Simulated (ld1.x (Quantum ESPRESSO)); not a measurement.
## Reading a pseudo-wave (Am (Z = 95))

Columns: radius, all-electron u(r) and pseudo u(r) of the 7p shell (level -3.30 eV) of americium in the configuration [Xe] 4f14 5d10 5f6 6s2 6p6 6d1 7s1.5 7p0; LDA (PZ), scalar-relativistic, PAW scheme, ld1.x (Quantum ESPRESSO) 7.5.

| r (bohr) | all-electron | pseudo |
| --- | --- | --- |
| 0.235 | 0.0886 | 0.0638 |
| 0.470 | -0.1022 | 0.2333 |
| 0.705 | -0.0823 | 0.4503 |
| 0.940 | 0.0930 | 0.6417 |
| 1.175 | 0.2050 | 0.7450 |
| 1.410 | 0.2208 | 0.7287 |
| 1.645 | 0.1694 | 0.6000 |
| 1.880 | 0.0830 | 0.3979 |
| 2.115 | -0.0156 | 0.1748 |
| 2.350 | -0.1133 | -0.0238 |
| 2.585 | -0.2026 | -0.1739 |
| 2.820 | -0.2804 | -0.2759 |
| 3.055 | -0.3454 | -0.3453 |
| 3.290 | -0.3977 | -0.3977 |
| 3.525 | -0.4380 | -0.4380 |
| 3.760 | -0.4674 | -0.4674 |
| 3.995 | -0.4869 | -0.4869 |
| 4.230 | -0.4978 | -0.4978 |
| 4.465 | -0.5014 | -0.5014 |
| 4.700 | -0.4986 | -0.4986 |
| 4.935 | -0.4907 | -0.4907 |
| 5.170 | -0.4785 | -0.4785 |
| 5.405 | -0.4631 | -0.4631 |
| 5.640 | -0.4451 | -0.4451 |
| 5.875 | -0.4253 | -0.4253 |
| 6.110 | -0.4042 | -0.4042 |

Q: How many radial nodes do the two functions have?

A: The all-electron 7p function has n − l − 1 = 5 (the table is too coarse to show those close to the nucleus); the pseudo-wave has 1, since 1 lower shell of the same l stays in the valence.

Q: At about which radius was the pseudo-wave matched?

A: 3.25 bohr, where the columns begin to agree (steps of 0.23 bohr).

Q: Is the pseudo-wave norm-conserving?

A: No, it belongs to a PAW set: the norm inside the radius is not constrained, and the difference is carried by the augmentation charge.

Cost: the calculation behind this took 3.6 s (wall time) on one thread (processor not recorded).
